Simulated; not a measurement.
A set of 12 reactions (ligand exchange), with CCSD(T)/CBS values in kJ/mol:

| reaction | ΔE |
| --- | --- |
| `F[SiH]([SiH3])Cl` + HCl → `F[SiH](Cl)Cl` + SiH₄ | -108.4 |
| `C[SiH2][SiH2]S` + H₂Se → `C[SiH2][SiH2][SeH]` + H₂S | -9.3 |
| `BNC(=O)S` + `BNC` → `BN(B)C` + `NC(=O)S` | 29.3 |
| `BNCOC` + `C=C(O)[SiH3]` → `BOC(=C)[SiH3]` + `COCN` | 2.4 |
| `[SiH3][SiH]1NCS1` + `[SiH3][GaH][SH]` → `[SiH3][S][GaH][SiH3]` + `C1N[SiH2]S1` | -62.3 |
| `[NH2][Al]([OH])[F]` + `C=N` → `C=[N][Al]([NH2])[OH]` + H–F | 124.2 |
| `O[SiH](O)[Si](F)(Cl)Cl` + H₂S → `F[Si](S)(Cl)Cl` + `O[SiH2]O` | -75.1 |
| `O[SiH](Cl)CF` + `O[SiH](O)S` → `O[SiH](O)S[SiH](O)Cl` + `CF` | -93.5 |
| `CC[O][SnH3]` + `C[SiH2]N` → `C[SiH2][NH][SnH3]` + `CCO` | 9.5 |
| `[SiH3]C[O][SnH3]` + `OBOCF` → `FCOBO[SiH3]` + `C[O][SnH3]` | -100.0 |
| `C=C[SiH2][SiH3]` + `OC1=CC1` → `[SiH3]OC1=CC1` + `C=C[SiH3]` | -81.4 |
| `[SiH3]O[Si](Cl)(Cl)Cl` + `N[SiH](O)S` → `N[SiH](O)S[SiH3]` + `O[Si](Cl)(Cl)Cl` | 41.8 |

Calculated with an electronic-structure code (gas phase, PBE0-D4/def2-TZVP geometries, no zero-point term in ΔE). CCSD(T)/CBS adds triple-zeta CCSD(T) − MP2 to the extrapolated MP2 energy (def2 sets, frozen cores). This one scheme is used for every species. DFT in def2-TZVPP. B3LYP here is the variant with VWN-RPA as its local correlation; programs differ in this. def2 core potentials past Kr. For Ga, Se, Sn outer-core shells are correlated without core-valence functions, which leaves a few kJ/mol of doubt a bond. Scalar relativity is left out up to krypton. Each species was taken in one conformer, which may not be the lowest.

Give the mean, mean absolute and largest difference (level minus CCSD(T)/CBS, kJ/mol) for: PBE-D4, B3LYP-D4, ωB97X-V, B2PLYP, PBE, PBE0, B3LYP, HF/def2-TZVPP, MP2/def2-TZVPP, SCS-MP2/def2-TZVPP, CCSD(T)/def2-TZVPP, MP2/def2-QZVPP, HF/CBS(def2), CCSD/CBS(def2). (An estimate is asked.)

Computed: 
```csv
level,mean,mean absolute,largest
PBE-D4,7.0,10.6,26.7
B3LYP-D4,2.6,3.0,8.9
ωB97X-V,2.1,2.2,5.3
B2PLYP,1.5,3.4,6.5
PBE,8.3,11.1,26.8
PBE0,4.9,7.0,19.8
B3LYP,4.8,5.0,13.3
HF/def2-TZVPP,-2.3,10.5,23.0
MP2/def2-TZVPP,-3.9,4.0,-9.9
SCS-MP2/def2-TZVPP,-2.6,4.4,-13.4
CCSD(T)/def2-TZVPP,1.0,1.7,3.8
MP2/def2-QZVPP,-4.5,4.6,-10.2
HF/CBS(def2),-2.3,11.4,25.8
CCSD/CBS(def2),0.0,1.5,4.2
```

The largest T1 diagnostic in the set is 0.016, for `BNC(=O)S` (customary mark 0.02).

CCSD(T)/CBS is a level of theory with its own doubt, and the functionals carry their triple-zeta basis error, so these figures describe this set and don't rank the functionals.

Wall times of runs on species here (2 to 13 atoms): PBE-D4/def2-TZVPP single point (47 runs), 0.2 to 14 s each on 2 to 4 threads, plus one NVIDIA H100 GPU for 3 of the runs; wB97X-V/def2-TZVPP single point (47 runs), 0.4 to 16 s each on 2 to 4 threads, plus one NVIDIA H100 GPU for 3 of the runs; MP2/def2-QZVPP single point (37 runs), 3.2 to 33 s each on 2 to 4 threads, plus one NVIDIA H100 GPU for 3 of the runs; PBE0-D4/def2-TZVP vibrational analysis (33 runs), 1.2 s to 2.9 min each on 2 to 4 threads. They ran on various AMD EPYC, Arm Neoverse and Intel Xeon processors (where recorded). Some hosts and some GPUs were shared, and the program was a development build.
